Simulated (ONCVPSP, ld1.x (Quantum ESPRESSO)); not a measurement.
Pseudopotentials across the periodic table

Generated with ld1.x 7.5 (TM, RRKJ, ultrasoft, PAW), atompaw 4.2 or ONCVPSP 4.0.1. The cutoff is in Ry: for ld1.x and atompaw files where the sum of valence levels is converged to 10 mRy in a Bessel basis, for ONCV files where the hardest occupied wave has 1 mHa per electron of residual kinetic energy. The error is the largest all-electron minus pseudo excitation energy over each file’s own four to seven test configurations (ionisations up to +4, promotions, holes and added fractions of an electron), all of which were solved. The labels leave out finer settings (local radius, basis sizes, second energies), which also bear on the numbers. Spin-polarised tests are not counted. The rows are a selection from randomly drawn settings: files with unsolved tests, undetermined cutoffs or missed reference levels are left out.

A true bound ghost makes a file unfit for plane-wave use even where its test errors are small: the radial tests pick states by their node count and pass the ghost by.

```tsv
element	potential	cutoff (Ry)	largest error (meV)	bound ghosts
B	TM, LDA (PZ), scalar-relativistic, rc 1.00/2.75 (sp), local smoothed, core correction no, reference 2s1.5 2p1.5	55	+315	none
F	ONCV, PW91, scalar-relativistic, rc 0.85/1.60/1.55 (spd), local smoothed, core correction yes, reference 2s1 2p6, qcut 6.5/7/6.7, projectors 2/2/2	286	+1097	none
F	ONCV, LDA (Perdew-Wang 92), scalar-relativistic, rc 0.65/1.15 (sp), local smoothed, core correction yes, reference 2s2 2p5, qcut 12/12.3, projectors 2/2	114	+302	none
Br	ONCV, PBE, scalar-relativistic, rc 1.25/1.65/1.30 (spd), local smoothed, core correction yes, reference 4s2 4p5, qcut 5.6/4.4/6.4, projectors 2/2/1	27	-16	s
Sn	ONCV, PBE, scalar-relativistic, rc 2.00/1.00/1.40/1.65 (spdf), local smoothed, core correction yes, reference 4p6 4d10 5s2, qcut 3.3/8.6/11.8/6.9, projectors 2/2/2/2	257	-78	s
At	TM, LDA (PZ), scalar-relativistic, rc 1.80/1.65/1.75 (spd), local smoothed, core correction no, reference 6s2 6p5	45	+354	d, s
```

Question: Fill in the row for Cl: ONCV, PBE, non-relativistic, rc 1.40/1.45/1.50 (spd), local smoothed, core correction yes, reference 3s2 3p5, qcut 4.4/5.7/6.6, projectors 1/2/2.

Answer: cutoff 92 Ry, largest error +56 meV, bound ghosts: none.

Question: Fill in the row for O: PAW, PBEsol, non-relativistic, rc 0.65/2.40/2.05 (spd), local smoothed, core correction yes, reference 2s1.5 2p4.5.

Answer: cutoff 80 Ry, largest error -103 meV, bound ghosts: none.

Question: Fill in the row for Cl: ONCV, PBE, non-relativistic, rc 1.25/1.60/1.60 (spd), local smoothed, core correction yes, reference 3s2 3p5, qcut 5.2/5/6.1, projectors 3/1/3.

Answer: cutoff 39 Ry, largest error +53 meV, bound ghosts: s.

Cost: 9 timed runs behind this took 3.2 to 6.1 s of wall time each (median 4.7 s), on one thread (processor not recorded).
